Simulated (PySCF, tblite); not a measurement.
Isomers of CH9ClSi3. Level: GFN2-xTB in tblite, geometry and Hessian alike; calculated harmonic values, unscaled, isolated species. The method is semi-empirical: single wavenumbers can be off by several per cent or more. Modes of hydrogen on silicon can be 10 to 20 % off. One conformer each.

Electronic energies: PBE0/pcSseg-1 single points on the GFN2-xTB geometries (PySCF, gas phase).

```
                   SMILES  electronic energy, lowest = 0 (kcal/mol)
  [SiH3]C([SiH3])[SiH2]Cl                                       1.5
    C[SiH2][SiH2][SiH2]Cl                                       0.0
    [SiH3][SiH2][SiH2]CCl                                      38.2
[SiH3]C([SiH3])([SiH3])Cl                                      44.4
   [SiH3][SiH]([SiH3])CCl                                      38.7
```

How do GFN2-xTB zero-point energies change the relative energies?

```
                   SMILES  ZPE (kcal/mol)  of it from modes above 1550 cm⁻¹  electronic (kcal/mol)  with ZPE, lowest = 0 (kcal/mol)  lowest mode (cm⁻¹)  rings
    C[SiH2][SiH2][SiH2]Cl            54.4                              31.8                    0.0                              1.2                  22      0
  [SiH3]C([SiH3])[SiH2]Cl            51.7                              29.9                    1.5                              0.0                  41      0
    [SiH3][SiH2][SiH2]CCl            52.5                              30.6                   38.2                             37.5                  24      0
   [SiH3][SiH]([SiH3])CCl            52.3                              30.7                   38.7                             37.8                  21      0
[SiH3]C([SiH3])([SiH3])Cl            49.7                              29.3                   44.4                             40.9                 127      0
```

The zero-point energies span 4.7 kcal/mol, from `[SiH3]C([SiH3])([SiH3])Cl` to `C[SiH2][SiH2][SiH2]Cl`. With it `[SiH3]C([SiH3])[SiH2]Cl` becomes the lowest.

And how do the electronic energies of GFN2-xTB itself compare?

`C[SiH2][SiH2][SiH2]Cl` 10.5; `[SiH3]C([SiH3])[SiH2]Cl` 0.0; `[SiH3][SiH2][SiH2]CCl` 43.4; `[SiH3][SiH]([SiH3])CCl` 44.3; `[SiH3]C([SiH3])([SiH3])Cl` 30.8 kcal/mol, lowest = 0. Against the energies above, taken from the same isomer `C[SiH2][SiH2][SiH2]Cl`, the largest difference is 24.1 kcal/mol.

Wall-clock times with 14 atoms in the input, where recorded: PBE0/pcSseg-1 NMR shielding in PySCF (5 runs), 23 to 45 s each. They ran on one thread of Arm Neoverse N1 (where recorded). The times give a sense of scale. Some hosts were shared, so the times are rough.
